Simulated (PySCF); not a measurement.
## `C[Si](O)(O)[C@@H]1C[C@@H]1F`, C4H9FO2Si

Molfile (atoms numbered from 1):
```
C4H9FO2Si
     RDKit          3D

 17 17  0  0  0  0  0  0  0  0999 V2000
    2.2073   -0.5333   -0.4015 C   0  0  0  0  0  0  0  0  0  0  0  0
    0.6210    0.4993   -0.5603 Si  0  0  0  0  0  4  0  0  0  0  0  0
    0.6334    1.7907    0.4396 O   0  0  0  0  0  0  0  0  0  0  0  0
    0.4223    1.0970   -2.0588 O   0  0  0  0  0  0  0  0  0  0  0  0
   -0.8951   -0.5896   -0.2421 C   0  0  2  0  0  0  0  0  0  0  0  0
   -2.1422    0.0350    0.3354 C   0  0  0  0  0  0  0  0  0  0  0  0
   -1.3080   -0.8762    1.1619 C   0  0  2  0  0  0  0  0  0  0  0  0
   -0.5707   -0.3183    2.1804 F   0  0  0  0  0  0  0  0  0  0  0  0
    2.2690   -1.0323    0.5603 H   0  0  0  0  0  0  0  0  0  0  0  0
    2.2613   -1.2961   -1.1706 H   0  0  0  0  0  0  0  0  0  0  0  0
    3.0886    0.0932   -0.5021 H   0  0  0  0  0  0  0  0  0  0  0  0
    0.6091    1.6428    1.3824 H   0  0  0  0  0  0  0  0  0  0  0  0
    0.7278    1.9789   -2.2530 H   0  0  0  0  0  0  0  0  0  0  0  0
   -1.0541   -1.4046   -0.9344 H   0  0  0  0  0  0  0  0  0  0  0  0
   -3.1104   -0.3106    0.0072 H   0  0  0  0  0  0  0  0  0  0  0  0
   -2.1052    1.0871    0.5721 H   0  0  0  0  0  0  0  0  0  0  0  0
   -1.6613   -1.8510    1.4738 H   0  0  0  0  0  0  0  0  0  0  0  0
  1  2  1  0
  2  3  1  0
  2  4  1  0
  2  5  1  0
  5  6  1  0
  6  7  1  0
  7  8  1  0
  7  5  1  0
  1  9  1  0
  1 10  1  0
  1 11  1  0
  3 12  1  0
  4 13  1  0
  5 14  1  6
  6 15  1  0
  6 16  1  0
  7 17  1  1
M  END
```

Level of theory: TDDFT wB97X-D/def2-SVPD circular dichroism and optical rotation, one conformer, gas phase in PySCF. Geometry: GFN2-xTB.

The molecule is flexible and this is one conformer; a measurement averages over conformers.

Stereocentres: C5 R, C7 S.

Task: What is the specific rotation at 633, 589.3, 546, 436, 405, 365, 355 nm?

Result: [α] in deg dm⁻¹ (g/mL)⁻¹:
| λ (nm) | origin-invariant length gauge | modified velocity gauge | length gauge (centre of mass) | isotropic polarisability (au) |
| --- | --- | --- | --- | --- |
| 633 | +10.8 | +11.8 | +10.4 | 77.3 |
| 589.3 | +12.5 | +13.7 | +12.0 | 77.6 |
| 546 | +14.6 | +16.0 | +14.0 | 77.8 |
| 436 | +23.0 | +25.4 | +22.0 | 79.0 |
| 405 | +26.6 | +29.5 | +25.4 | 79.6 |
| 365 | +32.4 | +36.4 | +31.0 | 80.5 |
| 355 | +34.1 | +38.4 | +32.6 | 80.8 |

Task: And for the mirror image at 589.3 nm?

Result: -12.5 deg dm⁻¹ (g/mL)⁻¹ (origin-invariant length gauge): the same size and the opposite sign.

Task: What is the molar rotation [Φ] = [α]·M/100 of the geometry above at 589.3 nm?

Result: With M = 136.20 g/mol, +17.1 deg cm² dmol⁻¹ (origin-invariant length gauge).

The first excitation lies at 7.80 eV (159 nm) with R = -10.4 × 10⁻⁴⁰ esu² cm² (velocity form).

The PySCF run behind this (17 atoms in its input) took 3 min of wall time on one thread of Arm Neoverse V1, with a peak memory of 1.1 GiB. The host was shared with other jobs.
